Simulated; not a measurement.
The numbers below are computed, except where a source is named.
All-electron atom: Ac3+ in [Xe] 4f14 5d9.5 6s2 6p6 7p0.5 (fractional occupations, a model configuration).

Code: a radial shooting solver on a logarithmic mesh with Libxc functionals. Model: scalar-relativistic Kohn-Sham, PBEsol, spin-polarised, spherical densities, finite nucleus; open shells are filled with parallel spins first (spin-orbit coupling, left out, can overturn this in heavy ions); Fermi nuclear charge, rms radius 5.6697 fm.

Energy parts (eV):
part                       energy
total                  -698846.97
kinetic                 810279.79
electron-nucleus      -1756902.63
Hartree                 259674.83
exchange-correlation    -11898.96

Orbitals (lengths in bohr, moments of r in powers of bohr; <r^-3> diverges for s and p1/2; r(max) is where P^2 peaks):
orbital,occ.,eigenvalue (eV),r(max),<r^-3>
1s up,1,-106984.1,0.008621,-
1s down,1,-106984.1,0.008621,-
2s up,1,-19777.24,0.05082,-
2s down,1,-19777.15,0.05082,-
2p up,3,-16625.75,0.04303,41290
2p down,3,-16625.67,0.04303,41290
3s up,1,-4953.990,0.1436,-
3s down,1,-4953.945,0.1436,-
3p up,3,-4070.909,0.1455,9884
3p down,3,-4070.860,0.1455,9884
3d up,5,-3262.464,0.1188,1131
3d down,5,-3262.393,0.1188,1131
4s up,1,-1252.369,0.3205,-
4s down,1,-1252.280,0.3205,-
4p up,3,-963.3199,0.3409,2551
4p down,3,-963.2350,0.3409,2550
4d up,5,-658.2786,0.3446,263.9
4d down,5,-658.1798,0.3446,263.9
4f up,7,-330.0117,0.3018,57.72
4f down,7,-329.9015,0.3018,57.73
5s up,1,-291.1314,0.6736,-
5s down,1,-290.7172,0.6734,-
5p up,3,-203.5086,0.7476,576.1
5p down,3,-203.0430,0.7474,576.6
5d up,5,-107.9771,0.8542,47.43
5d down,4.5,-107.5087,0.8541,47.41
6s up,1,-66.0825,1.446,-
6s down,1,-65.8740,1.448,-
6p up,3,-44.4103,1.709,100.1
6p down,3,-44.2552,1.711,99.89
6d up,0,-22.9631,2.303,5.669
6d down,0,-22.7140,2.294,5.803
7s up,0,-21.9560,3.203,-
7s down,0,-21.4847,3.188,-
7p up,0.5,-16.5651,3.949,20.67

The highest occupied level is 7p up at -16.565 eV. The configuration is held as typed, so some empty levels lie below it. The electron density at the nucleus is 5.302e+06 e/bohr^3 (large components only). Spin moment in Bohr magnetons: 1. The density falls to 0.001 e/bohr^3 at r = 4.15 bohr. The spin density at the nucleus is -1.297 e/bohr^3 (1s -0.319, 2s -1.357, 3s 0.076, 4s 1.246, 5s -5.633, 6s 4.689).

Time and hardware: the run behind this took 3.9 s (wall time) on one thread (processor not recorded).
